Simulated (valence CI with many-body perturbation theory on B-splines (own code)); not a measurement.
**Forbidden lines of Hs CII**

Level of theory: configuration interaction combined with many-body perturbation theory (CI+MBPT): five valence electrons over a frozen Dirac-Fock core [He], a basis of 9 s, 9 p, 8 d, 6 f, 3 g, 1 h functions for each j, with the one-electron correlation potential Σ1, the two-electron term Σ2, the three-electron term Σ3, Breit, model QED; selected CI, second order for the rest (own B-spline code, finite nucleus).

The last digits are not significant, and no measured levels were compared; by estimate large intervals hold to a few tenths of a per cent, small ones and those within an open d or f shell to about a per cent. Among the levels kept, up to 1500 cm⁻¹ of a level comes from second order outside the variational space, and about a tenth of that is noise between levels of different J, which matters for small intervals.

Lines 1 to 50 of 78 in falling wavelength, among levels below 251110 × 10³ cm⁻¹, chosen from the decays that carry over 1 % of a level's rate. Wavelengths and rates use the calculated energies. Electric multipoles are in the length gauge, E1 and E2 with the static RPA response of the core. Weak lines are less certain than strong ones. Lines between different terms over intervals too small for the method are left out, as are lines whose strength nearly cancels.

Levels are named by their leading jj configuration (3d3/2^4 stands for four electrons in 3d with j = 3/2), which in mixed levels can hold well under half, so a name can repeat and another be missing. Letters in brackets count levels of one name in rising energy.

| λ vac (Å) | Upper | Lower | Type | A (s⁻¹) | Branch % |
| --- | --- | --- | --- | --- | --- |
| 3.471 | (2s^2 2p1/2 2p3/2 3d5/2) J=9/2 | (2s^2 2p1/2 2p3/2 3s) J=5/2 | E2 | 5.86e+10 | 1.5 |
| 1.366 | (2s^2 2p1/2 2p3/2^2) J=3/2 | (2s^2 2p1/2^2 2p3/2) J=3/2 | M1 | 5.88e+12 | 99.0 |
| 1.366 | (2s^2 2p1/2 2p3/2^2) J=3/2 | (2s^2 2p1/2^2 2p3/2) J=3/2 | E2 | 6.00e+10 | 1.0 |
| 1.364 | (2s^2 2p1/2 2p3/2^2) J=5/2 | (2s^2 2p1/2^2 2p3/2) J=3/2 | M1 | 9.70e+11 | 82.4 |
| 1.364 | (2s^2 2p1/2 2p3/2^2) J=5/2 | (2s^2 2p1/2^2 2p3/2) J=3/2 | E2 | 2.07e+11 | 17.6 |
| 1.360 | (2s^2 2p1/2 2p3/2 3p3/2) J=5/2 [a] | (2s^2 2p1/2^2 3p3/2) J=3/2 | M1 | 3.67e+12 | 3.2 |
| 1.360 | (2s^2 2p1/2 2p3/2 3p3/2) J=1/2 [a] | (2s^2 2p1/2^2 3p3/2) J=3/2 | M1 | 2.73e+12 | 2.3 |
| 1.359 | (2s^2 2p1/2 2p3/2 3p3/2) J=3/2 [a] | (2s^2 2p1/2^2 3p3/2) J=3/2 | M1 | 1.46e+12 | 1.2 |
| 1.359 | (2s^2 2p1/2 2p3/2 3p1/2) J=1/2 | (2s^2 2p1/2^2 3p1/2) J=1/2 | M1 | 3.97e+12 | 18.6 |
| 1.359 | (2s^2 2p1/2 2p3/2 3d5/2) J=7/2 [a] | (2s^2 2p1/2^2 3d5/2) J=5/2 | M1 | 3.53e+12 | 4.2 |
| 1.359 | (2s^2 2p1/2 2p3/2 3p1/2) J=3/2 [a] | (2s^2 2p1/2^2 3p1/2) J=1/2 | M1 | 2.69e+12 | 11.9 |
| 1.358 | (2s^2 2p1/2 2p3/2 3d5/2) J=9/2 | (2s^2 2p1/2^2 3d5/2) J=5/2 | E2 | 1.14e+11 | 2.9 |
| 1.357 | (2s^2 2p3/2^3) J=3/2 | (2s^2 2p1/2 2p3/2^2) J=1/2 | M1 | 1.48e+12 | 8.8 |
| 1.352 | (2s^2 2p1/2 2p3/2 3p3/2) J=3/2 [b] | (2s^2 2p1/2^2 3p3/2) J=3/2 | M1 | 2.53e+12 | 2.2 |
| 1.348 | (2s^2 2p1/2 2p3/2^2) J=1/2 | (2s^2 2p1/2^2 2p3/2) J=3/2 | M1 | 3.01e+12 | 95.0 |
| 1.348 | (2s^2 2p1/2 2p3/2^2) J=1/2 | (2s^2 2p1/2^2 2p3/2) J=3/2 | E2 | 1.57e+11 | 5.0 |
| 1.342 | (2s^2 2p1/2 2p3/2 3p1/2) J=3/2 [b] | (2s^2 2p1/2^2 3p1/2) J=1/2 | M1 | 1.30e+12 | 2.9 |
| 1.341 | (2s^2 2p3/2^3) J=3/2 | (2s^2 2p1/2 2p3/2^2) J=5/2 | M1 | 1.53e+12 | 9.1 |
| 1.341 | (2s^2 2p3/2^3) J=3/2 | (2s^2 2p1/2 2p3/2^2) J=5/2 | E2 | 3.36e+11 | 2.0 |
| 1.339 | (2s^2 2p3/2^3) J=3/2 | (2s^2 2p1/2 2p3/2^2) J=3/2 | M1 | 6.08e+12 | 36.1 |
| 0.6871 | (2s^2 2p1/2 2p3/2 3p1/2) J=1/2 | (2s^2 2p1/2 2p3/2^2) J=1/2 | M1 | 1.14e+12 | 5.3 |
| 0.6869 | (2s^2 2p1/2 2p3/2 3p1/2) J=3/2 [a] | (2s^2 2p1/2 2p3/2^2) J=1/2 | E2 | 1.97e+12 | 8.7 |
| 0.6869 | (2s^2 2p1/2 2p3/2 3p1/2) J=3/2 [a] | (2s^2 2p1/2 2p3/2^2) J=1/2 | M1 | 6.50e+11 | 2.9 |
| 0.6867 | (2s^2 2p1/2 2p3/2 3p1/2) J=5/2 | (2s^2 2p1/2 2p3/2^2) J=1/2 | E2 | 4.59e+12 | 19.1 |
| 0.6841 | (2s^2 2p1/2^2 3p1/2) J=1/2 | (2s^2 2p1/2^2 2p3/2) J=3/2 | E2 | 2.35e+13 | 87.1 |
| 0.6841 | (2s^2 2p1/2^2 3p1/2) J=1/2 | (2s^2 2p1/2^2 2p3/2) J=3/2 | M1 | 3.41e+12 | 12.7 |
| 0.6830 | (2s^2 2p1/2 2p3/2 3p1/2) J=1/2 | (2s^2 2p1/2 2p3/2^2) J=5/2 | E2 | 4.76e+12 | 22.3 |
| 0.6829 | (2s^2 2p1/2 2p3/2 3p1/2) J=3/2 [a] | (2s^2 2p1/2 2p3/2^2) J=5/2 | M1 | 2.22e+12 | 9.8 |
| 0.6829 | (2s^2 2p1/2 2p3/2 3p1/2) J=3/2 [a] | (2s^2 2p1/2 2p3/2^2) J=5/2 | E2 | 5.13e+11 | 2.3 |
| 0.6827 | (2s^2 2p1/2 2p3/2 3p1/2) J=3/2 [b] | (2s^2 2p1/2 2p3/2^2) J=1/2 | E2 | 2.62e+12 | 5.8 |
| 0.6827 | (2s^2 2p1/2 2p3/2 3p1/2) J=3/2 [b] | (2s^2 2p1/2 2p3/2^2) J=1/2 | M1 | 4.74e+11 | 1.0 |
| 0.6827 | (2s^2 2p1/2 2p3/2 3p1/2) J=5/2 | (2s^2 2p1/2 2p3/2^2) J=5/2 | E2 | 1.32e+13 | 55.0 |
| 0.6827 | (2s^2 2p1/2 2p3/2 3p1/2) J=5/2 | (2s^2 2p1/2 2p3/2^2) J=5/2 | M1 | 1.62e+12 | 6.7 |
| 0.6825 | (2s^2 2p1/2 2p3/2 3p1/2) J=1/2 | (2s^2 2p1/2 2p3/2^2) J=3/2 | E2 | 7.14e+12 | 33.5 |
| 0.6825 | (2s^2 2p1/2 2p3/2 3p1/2) J=1/2 | (2s^2 2p1/2 2p3/2^2) J=3/2 | M1 | 2.90e+12 | 13.6 |
| 0.6824 | (2s^2 2p1/2 2p3/2 3p1/2) J=3/2 [a] | (2s^2 2p1/2 2p3/2^2) J=3/2 | E2 | 1.34e+13 | 59.0 |
| 0.6822 | (2s^2 2p1/2 2p3/2 3p1/2) J=5/2 | (2s^2 2p1/2 2p3/2^2) J=3/2 | E2 | 3.31e+12 | 13.8 |
| 0.6787 | (2s^2 2p1/2 2p3/2 3p1/2) J=3/2 [b] | (2s^2 2p1/2 2p3/2^2) J=5/2 | E2 | 1.28e+13 | 28.1 |
| 0.6787 | (2s^2 2p1/2 2p3/2 3p1/2) J=3/2 [b] | (2s^2 2p1/2 2p3/2^2) J=5/2 | M1 | 5.36e+11 | 1.2 |
| 0.6782 | (2s^2 2p1/2 2p3/2 3p1/2) J=3/2 [b] | (2s^2 2p1/2 2p3/2^2) J=3/2 | E2 | 1.78e+12 | 3.9 |
| 0.6782 | (2s^2 2p1/2 2p3/2 3p1/2) J=3/2 [b] | (2s^2 2p1/2 2p3/2^2) J=3/2 | M1 | 1.63e+12 | 3.6 |
| 0.5965 | (2s^2 2p1/2 2p3/2 3p3/2) J=3/2 [b] | (2s^2 2p1/2 2p3/2^2) J=1/2 | E2 | 5.59e+12 | 4.9 |
| 0.5965 | (2s 2p1/2^2 2p3/2 3p3/2) J=7/2 | (2s 2p1/2^2 2p3/2^2) J=5/2 | E2 | 1.00e+13 | 9.2 |
| 0.5964 | (2s^2 2p1/2 2p3/2 3p3/2) J=5/2 [b] | (2s^2 2p1/2 2p3/2^2) J=1/2 | E2 | 5.66e+12 | 4.8 |
| 0.5956 | (2s^2 2p1/2^2 3p3/2) J=3/2 | (2s^2 2p1/2^2 2p3/2) J=3/2 | E2 | 1.41e+13 | 12.8 |
| 0.5951 | (2s^2 2p1/2 2p3/2 3p3/2) J=5/2 [a] | (2s^2 2p1/2 2p3/2^2) J=5/2 | E2 | 2.25e+12 | 2.0 |
| 0.5949 | (2s^2 2p1/2 2p3/2 3p3/2) J=1/2 [a] | (2s^2 2p1/2 2p3/2^2) J=5/2 | E2 | 3.44e+12 | 2.9 |
| 0.5949 | (2s^2 2p1/2 2p3/2 3p3/2) J=3/2 [a] | (2s^2 2p1/2 2p3/2^2) J=5/2 | E2 | 7.77e+12 | 6.5 |
| 0.5948 | (2s^2 2p1/2 2p3/2 3p3/2) J=7/2 | (2s^2 2p1/2 2p3/2^2) J=5/2 | E2 | 1.02e+13 | 8.6 |
| 0.5947 | (2s^2 2p1/2 2p3/2 3p3/2) J=5/2 [a] | (2s^2 2p1/2 2p3/2^2) J=3/2 | E2 | 9.05e+12 | 7.9 |

Time and hardware: the run behind this took 2.7 min of wall time on one thread of Arm Neoverse V2. The host was shared with other jobs, which can slow a run.
